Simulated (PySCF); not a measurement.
The aim was a calculation of lanthanum atom (La), doublet (typed; the unrestricted solution is spin-contaminated) (core potentials on La) with PySCF with PBE/def2-TZVP, TDA.

Here is a job for PySCF.
```python
from pyscf import gto, scf, dft, tdscf

mol = gto.Mole()
mol.atom = '''
    La    0.00000000    0.00000000    0.00000000
'''
mol.basis = 'def2-tzvp'
mol.ecp = {'La': 'def2-tzvp'}
mol.spin = 1
mol.verbose = 3
mol.build()

mf = dft.UKS(mol)
mf.xc = 'pbe'
mf.kernel()
td = mf.TDA()
td.nstates = 5
td.analyze()
td.kernel()
```

What the program printed (banner, timings and long lists left out):

```
converged SCF energy = -31.4920937338251  <S^2> = 1.3740503  2S+1 = 2.5487647
Traceback (most recent call last):
  File "input.py", line 18, in <module>
    td.analyze()
  File "site-packages/pyscf/tdscf/uhf.py", line 573, in analyze
TypeError: unsupported operand type(s) for *: 'NoneType' and 'float'
```

Question: Diagnose this run.

Answer: td.analyze() was called ahead of td.kernel(). The run stops with an error: `TypeError: unsupported operand type(s) for *: 'NoneType' and 'float'`. Mend: kernel first.
```diff
 td.nstates = 5
-td.analyze()
 td.kernel()
+td.analyze(verbose=3)
```
The mended run converges to -31.49209 Eh.
